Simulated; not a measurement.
Reactions of C₁₀H₁₄ (`CCCCc1ccccc1`).

Gas-phase electronic energies from the program, PBE0-D4/def2-TZVP geometries. CBS: MP2 limit from def2 TZ/QZ plus the TZ coupled-cluster correction, frozen cores. This one scheme is used for every species. Functionals use def2-TZVPP. Elements past krypton have def2 core potentials. For In outer-core shells are correlated without core-valence functions, which leaves a few kJ/mol of doubt a bond. Each species was taken in one conformer, which may not be the lowest.

```
                                                                      reaction  r2SCAN-D4 (kcal/mol)  CCSD(T)/CBS(def2) (kcal/mol)
                        `CCCCc1ccccc1` + `CO[SiH]` → `CC[Si]OC` + `CCc1ccccc1`                  -8.2                          -7.0
                               `CCCCc1ccccc1` + `CCS` → `CCCSCC` + `Cc1ccccc1`                  -0.5                           0.3
                                   `CCCCc1ccccc1` + H₂O → `CCCO` + `Cc1ccccc1`                   9.1                          12.0
                                  `CCCCc1ccccc1` + HCl → `Clc1ccccc1` + `CCCC`                   4.0                           6.3
`CCCCc1ccccc1` + `[CH3][In]([OH])[Cl]` → `CC[O][In]([CH3])[Cl]` + `CCc1ccccc1`                   7.4                           8.9
                   `CCCCc1ccccc1` + `CC(F)(F)F` → `FC(F)(F)Cc1ccccc1` + `CCCC`                   0.8                           1.3
                               `CCCCc1ccccc1` + CH₃NH₂ → `CCCCNC` + `c1ccccc1`                   6.7                           7.4
```

Largest T1 diagnostic: 0.015, for `CO[SiH]`.

Wall-clock times of runs on species here (2 to 24 atoms): PBE0-D4/def2-TZVPP single point (19 runs), 0.2 to 7.5 s each on 2 to 6 threads, plus one NVIDIA H100 GPU for 8 of the runs; PBE0-D4/def2-TZVP vibrational analysis (12 runs), 0.8 s to 3.3 min each on 2 to 4 threads, plus one NVIDIA H100 GPU for 2 of the runs. They ran on various AMD EPYC, Arm Neoverse and Intel Xeon processors (where recorded). Some hosts and some GPUs were shared, and the program was a development build.
